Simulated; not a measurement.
Reactions of `C[SiH]([SiH3])[NH][AlH2]`.

Program: an electronic-structure code. Geometries: PBE0-D4/def2-TZVP. ΔE: electronic, gas phase. CCSD(T)/CBS is the MP2 limit (def2-TZVPP, def2-QZVPP) plus CCSD(T) − MP2 in def2-TZVPP, frozen cores. This one scheme is used for every species. DFT in def2-TZVPP. def2 core potentials past Kr. For Ga, Se, Sn, Ti outer-core shells are correlated without core-valence functions, which leaves a few kJ/mol of doubt a bond. Scalar relativity is left out up to krypton. Each species was taken in one conformer, which may not be the lowest. Close contacts that the SMILES don't draw, and that count in the energies: H···Al 1.96 Å in `C[SiH]([SiH3])[S][AlH2]`.

```json
{"reaction": "`C[SiH]([SiH3])[NH][AlH2]` + `OP[SiH3]` → `OP([SiH3])[SiH3]` + `C[SiH2][NH][AlH2]`", "HF/CBS(def2) (eV)": "-0.22", "PBE0-D4 (eV)": "-0.19", "CCSD(T)/CBS(def2) (eV)": "-0.23"}
{"reaction": "`C[SiH]([SiH3])[NH][AlH2]` + `[AlH2][SH]` → `C[SiH]([SiH3])[S][AlH2]` + `[NH2][AlH2]`", "HF/CBS(def2) (eV)": "0.10", "PBE0-D4 (eV)": "-0.30", "CCSD(T)/CBS(def2) (eV)": "-0.19"}
{"reaction": "`C[SiH]([SiH3])[NH][AlH2]` + `OCO` → `OCO[SiH3]` + `C[SiH2][NH][AlH2]`", "HF/CBS(def2) (eV)": "-1.12", "PBE0-D4 (eV)": "-0.62", "CCSD(T)/CBS(def2) (eV)": "-0.80"}
{"reaction": "`C[SiH]([SiH3])[NH][AlH2]` + BH₃ → `B[SiH](C)[SiH3]` + `[NH2][AlH2]`", "HF/CBS(def2) (eV)": "0.84", "PBE0-D4 (eV)": "0.54", "CCSD(T)/CBS(def2) (eV)": "0.68"}
{"reaction": "`C[SiH]([SiH3])[NH][AlH2]` + `[SiH3][GaH][SH]` → `[SiH3][S][GaH][SiH3]` + `C[SiH2][NH][AlH2]`", "HF/CBS(def2) (eV)": "-0.77", "PBE0-D4 (eV)": "-0.56", "CCSD(T)/CBS(def2) (eV)": "-0.67"}
{"reaction": "`C[SiH]([SiH3])[NH][AlH2]` + `[OH][Ti]([F])([F])[SeH]` → `C[Se][Ti]([OH])([F])[F]` + `[AlH2][NH][SiH2][SiH3]`", "HF/CBS(def2) (eV)": "0.53", "PBE0-D4 (eV)": "0.54", "CCSD(T)/CBS(def2) (eV)": "0.51"}
{"reaction": "`C[SiH]([SiH3])[NH][AlH2]` + `[OH][SnH2][OH]` → `[OH][SnH2][O][SiH3]` + `C[SiH2][NH][AlH2]`", "HF/CBS(def2) (eV)": "-1.47", "PBE0-D4 (eV)": "-0.91", "CCSD(T)/CBS(def2) (eV)": "-1.12"}
{"reaction": "`C[SiH]([SiH3])[NH][AlH2]` + `O[Si@@H](Cl)[Si@@H](O)Cl` → `CO[Si@H](Cl)[Si@H](O)Cl` + `[AlH2][NH][SiH2][SiH3]`", "HF/CBS(def2) (eV)": "0.82", "PBE0-D4 (eV)": "1.00", "CCSD(T)/CBS(def2) (eV)": "1.01"}
{"reaction": "`C[SiH]([SiH3])[NH][AlH2]` + `CN[SiH2]F` → `F[SiH2]NC[SiH3]` + `C[SiH2][NH][AlH2]`", "HF/CBS(def2) (eV)": "0.14", "PBE0-D4 (eV)": "0.26", "CCSD(T)/CBS(def2) (eV)": "0.17"}
{"reaction": "`C[SiH]([SiH3])[NH][AlH2]` + `CC(C)BN` → `C[SiH]([SiH3])BN` + `CC(C)[NH][AlH2]`", "HF/CBS(def2) (eV)": "1.41", "PBE0-D4 (eV)": "1.17", "CCSD(T)/CBS(def2) (eV)": "1.28"}
```

Largest T1 diagnostic: 0.023, for `[OH][Ti]([F])([F])[SeH]`.

Wall times of runs on species here (4 to 15 atoms): PBE0-D4/def2-TZVPP single point (25 runs), 0.45 to 7 s each on 2 to 4 threads, plus one NVIDIA H100 GPU for 4 of the runs; PBE0-D4/def2-TZVP relaxation (25 runs), 2 to 85 s each on 2 to 4 threads, plus one NVIDIA H100 GPU for 5 of the runs; CCSD(T)/def2-QZVPP single point (4 runs), 3.1 to 77 s each on 2 threads, plus one NVIDIA H100 GPU for one of the runs; PBE0-D4/def2-TZVP vibrational analysis (13 runs), 3.5 s to 4.3 min each on 2 to 4 threads. They ran on various AMD EPYC, Arm Neoverse and Intel Xeon processors (where recorded). Some hosts and some GPUs were shared with other jobs. The program was a development build.
